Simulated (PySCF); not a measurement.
Match the calculated data to a structure.

All candidates are C6H13FOSi.

| technique | computed result |
| --- | --- |
| 1H NMR | chemical shifts (computed TMS as zero) by class: 5.27 (2 H), 5.00 (2 H), 4.90 (1 H), 2.24 (2 H), 2.02 (3 H), 1.01 (3 H) ppm [GIAO PBE0/pcSseg-1] |
| Dipole | 2.16 D [PBE0/pcSseg-1] |
| 13C NMR | chemical shifts (computed TMS as zero) by class: 151.7 (1 C), 118.5 (1 C), 82.3 (1 C), 23.4 (1 C), 22.6 (1 C), 17.4 (1 C) ppm [GIAO PBE0/pcSseg-1] |
| Rotational structure | rotational constants A, B, C: 1.655, 0.760, 0.563 GHz [GFN2-xTB] |
| NMR, other nuclei | isotropic shieldings of nuclei other than C and H, by class: 231 (1 O), 471 (1 F), 376 (1 Si) ppm [GIAO PBE0/pcSseg-1] |

The electronic properties come from PySCF, for the isolated species, density fitting. Levels stand in brackets. The structure is a single GFN2-xTB conformer in the gas phase; no vibrational or solvent corrections. NMR values are class means; diastereotopic atoms form classes of their own.

Task: Which candidate is it?
A. `C[SiH2][C@H](CF)OC1CC1`
B. `C[SiH2]OC/C(C)=C\CF`
C. `CC/C=C(/C)O[SiH2]CF`
D. `C[Si]1(C)C[C@@H](CF)CO1`
E. `CO[Si@@H]1CC[C@@H]1[C@@H](C)F`

Result: C. It is `CC/C=C(/C)O[SiH2]CF`. Numbering: `[CH3:1][CH2:2]/[CH:3]=[C:4](/[CH3:5])[O:6][SiH2:7][CH2:8][F:9]`. Its formula, C6H13FOSi, gives 1 degree of unsaturation: 0 rings and 1 π bond in the structure found. 6 carbons fall into 6 classes; from least to most shielded: vinylic carbon bearing oxygen [C4] (151.7 ppm), alkene CH carbon [C3] (118.5 ppm), sp3 C–F carbon [C8] (82.3 ppm), allylic carbon [C2] (23.4 ppm), allylic carbon [C5] (22.6 ppm), methyl carbon [C1] (17.4 ppm). Hydrogen classes from least to most shielded: 2 H on an oxygen-bound silicon, Si7 (5.27 ppm), 2 H on an sp3 C–F carbon, C8 (5.00 ppm), 1 H on an alkene CH carbon, C3 (4.90 ppm), 2 H on an allylic carbon, C2 (2.24 ppm, a mean of values up to 1.0 ppm apart in this geometry), 3 H on an allylic carbon, C5 (2.02 ppm), 3 H on a methyl carbon, C1 (1.01 ppm). The other shieldings belong to: 231 ppm, silyl ether oxygen [O6]; 471 ppm, alkyl fluorine [F9]; 376 ppm, oxygen-bound silicon [Si7]. The optimised geometry has point group C1 and is an asymmetric top.

The others, at the same levels:
- `C[Si]1(C)C[C@@H](CF)CO1` fails: its computed 13C shifts are 84.7 (1 C), 70.9 (1 C), 44.0 (1 C), 15.5 (1 C), 0.9 (1 C), 0.4 (1 C) ppm, 1H shifts are 4.77 (1 H), 4.76 (1 H), 4.20 (1 H), 4.02 (1 H), 1.90 (1 H), 1.14 (1 H), 0.57 (1 H), 0.14 (3 H), 0.09 (3 H) ppm and rotational constant A is 2.490 GHz (against 1.655 GHz).
- `CO[Si@@H]1CC[C@@H]1[C@@H](C)F` fails: its computed 13C shifts are 95.2 (1 C), 53.7 (1 C), 48.8 (1 C), 22.9 (1 C), 18.8 (1 C), 18.5 (1 C) ppm, 1H shifts are 5.54 (1 H), 4.96 (1 H), 3.90 (3 H), 1.85 (1 H), 1.82 (1 H), 1.77 (1 H), 1.55 (1 H), 1.31 (3 H), 1.24 (1 H) ppm and smallest rotational constant is 0.771 GHz (against 0.563 GHz).
- `C[SiH2][C@H](CF)OC1CC1` fails: its computed 13C shifts are 92.6 (1 C), 77.2 (1 C), 58.6 (1 C), 9.4 (1 C), 7.6 (1 C), -8.7 (1 C) ppm, 1H shifts are 5.11 (1 H), 4.86 (1 H), 4.00 (1 H), 3.91 (1 H), 3.80 (1 H), 3.66 (1 H), 0.75 (1 H), 0.57 (1 H), 0.39 (1 H), 0.34 (1 H), 0.13 (3 H) ppm and rotational constant A is 1.381 GHz (against 1.655 GHz).
- `C[SiH2]OC/C(C)=C\CF` fails: its computed 13C shifts are 157.6 (1 C), 126.6 (1 C), 80.5 (1 C), 66.6 (1 C), 23.1 (1 C), -2.6 (1 C) ppm, 1H shifts are 5.86 (1 H), 5.19 (2 H), 5.06 (2 H), 4.54 (2 H), 2.07 (3 H), 0.24 (3 H) ppm and rotational constant A is 2.363 GHz (against 1.655 GHz).

Each candidate is one conformer, not necessarily the lowest. Dipoles, sizes and rotational constants follow the conformer. The torsions of the flexible species, by atom-mapped SMILES:
- `[CH3:1][CH2:2]/[CH:3]=[C:4](/[CH3:5])[O:6][SiH2:7][CH2:8][F:9]`: C1–C2–C3–C4 -108°, C3–C4–O6–Si7 -178°, C4–O6–Si7–C8 -176°, O6–Si7–C8–F9 91°
- `[CH3:1][O:2][Si@@H:3]1[CH2:4][CH2:5][C@@H:6]1[C@@H:7]([CH3:8])[F:9]`: C1–O2–Si3–C4 171°, C5–C6–C7–C8 78°
- `[CH3:1][SiH2:2][C@H:3]([CH2:4][F:5])[O:6][CH:7]1[CH2:8][CH2:9]1`: C1–Si2–C3–C4 -173°, Si2–C3–C4–F5 168°, Si2–C3–O6–C7 -155°, C3–O6–C7–C8 80°
- `[CH3:1][SiH2:2][O:3][CH2:4]/[C:5]([CH3:6])=[CH:7]\[CH2:8][F:9]`: C1–Si2–O3–C4 -178°, Si2–O3–C4–C5 -176°, O3–C4–C5–C6 47°, C5–C7–C8–F9 -56°

The conformers of `C[Si]1(C)C[C@@H](CF)CO1` aren't listed.

Timing: 5 timed runs behind this (PBE0/pcSseg-1 NMR shielding; inputs of 22 atoms) needed 49 s to 1.9 min of wall time each (median 88 s), on one thread of Arm Neoverse N1 or Arm Neoverse V2. The hosts were shared with other jobs, which can slow a run.
